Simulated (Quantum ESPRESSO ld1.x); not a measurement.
The numbers below are computed, except where a source is named.
Question: The aim is neutral polonium in [Hg] 6p4. This ld1.x (Quantum ESPRESSO 7.5) run was made with `OMP_NUM_THREADS=1 ld1.x < ld1.in > ld1.out`. Can the result be used? Name any fault.

```
 &input
    zed=0.0,
    iswitch=1,
    rel=0,
    dft='BLYP',
    config='[Hg] 6p4',
    verbosity='high',
    prefix='ld1',
    max_out_wfc=37,
    file_charge='ld1.rho',
 /
```

Output (excerpt):

```
     Program LD1 v.7.5 starts

WARNING: Atom    not found
```

Answer: No (crashed). The line at issue: zed=0.0. A zed of zero is read as not set; no element symbol is given either, so there is no nucleus and the run dies. The sound input gives -20681.118 hartree.

Time and hardware: of two timed runs behind this (1 unconverged or failed), the shorter lasted 0.6 s of wall time and the longer 0.65 s, on one thread of Intel Xeon at 2.6 GHz. The hosts were shared with other jobs.
